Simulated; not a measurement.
Results of a calculation; reference values are marked as such.
Species: Si IV. Configuration: [He] 2s1.5 2p6 3s1 3p0.5 (fractional occupations, a model configuration).

Code: a radial shooting solver on a logarithmic mesh with Libxc functionals. Model: scalar-relativistic Kohn-Sham, r2SCAN, spin-polarised, spherical densities, finite nucleus; open shells are filled with parallel spins first; meta-GGA in the generalised Kohn-Sham scheme; Fermi nuclear charge, rms radius 3.1224 fm.

Energy parts (hartree):
part                      energy
total                 -285.08807
kinetic                285.86959
electron-nucleus      -663.41165
Hartree                111.89130
exchange-correlation   -19.43731

Orbitals (lengths in bohr, moments of r in powers of bohr):
orbital  occ.  eigenvalue (hartree)   <1/r>
1s up       1             -67.96781   13.65
1s down     1             -67.92112   13.64
2s up       1              -7.00221   2.633
2s down   0.5              -6.91428   2.622
2p up       3              -5.33259   2.509
2p down     3              -5.24699   2.507
3s up       1              -1.60624  0.7646
3p up     0.5              -1.25075  0.6907

The highest occupied level is 3p up at -34.035 eV. Summed over all electrons, <r^2> = 8.429 bohr^2, which gives a Langevin (diamagnetic) susceptibility term of -6.68 x 10^-6 cm^3/mol. Spin moment in Bohr magnetons: 2. The electron density at the nucleus is 1881 e/bohr^3 (large components only). The density falls to 0.001 e/bohr^3 at r = 3.17 bohr. The spin density at the nucleus is 41.76 e/bohr^3 (1s 1.10, 2s 33.00, 3s 7.66).

Run time: the run behind this took 0.17 s of wall time on one thread (processor not recorded).
